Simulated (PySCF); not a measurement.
## Nuclear quadrupole coupling in Au(CO)Cl

Au(CO)Cl, CAuClO (singlet state).
Bonds: Au1–C2, Au1–Cl4, C2–O3.

Field gradients from the PBE0/pcSseg-1 (def2-TZVP on Au) density (PySCF, non-relativistic but for the core potentials past Kr), principal values in atomic units, ordered |Vxx| ≤ |Vyy| ≤ |Vzz|:

| atom | Vxx | Vyy | Vzz |
| --- | --- | --- | --- |
| O3 | 0.1987 | 0.1987 | -0.3975 |
| Cl4 | -1.0551 | -1.0551 | 2.1103 |

Problem. Find the asymmetry η = (Vxx − Vyy)/Vzz and the couplings χ = eQV/h (234.96 MHz × Q in barn × V in au), with Q(17O) = −0.0256 b, Q(35Cl) = −0.0817 b.

Solution. 
| atom | environment | nucleus | η | χzz (MHz) | χxx (MHz) | χyy (MHz) |
| --- | --- | --- | --- | --- | --- | --- |
| O3 | oxygen bonded to C | 17O | 0.00 | 2.391 | -1.195 | -1.195 |
| Cl4 | chlorine bonded to Au | 35Cl | 0.00 | -40.51 | 20.25 | 20.26 |

The gradient is axial or nearly so (η below 0.05) at O3 and Cl4. 

Problem. What is Vzz at O3 in SI units (1 au = 9.71736 × 10²¹ V/m²)?

Solution. -0.3975 au = -3.862 × 10²¹ V/m².

Problem. And the gradient at the other heavy atoms, for which no coupling is worked out here?

Solution. 
```
atom                environment  Vzz (au)     η
  C2  carbon bonded to Au and O    -0.758  0.00
```

Geometry: PBE0-D3(BJ)/def2-SVP; no solvent, vibrations or thermal averaging. Atoms past krypton carry effective core potentials; spin–orbit coupling is left out. The basis is small and wasn't made for field gradients, so the couplings can be 20 % off.

The run behind these numbers computed NMR shieldings as well. Hardware: an x86-64 server with one thread, shared host. Cost: 5.6 s wall.
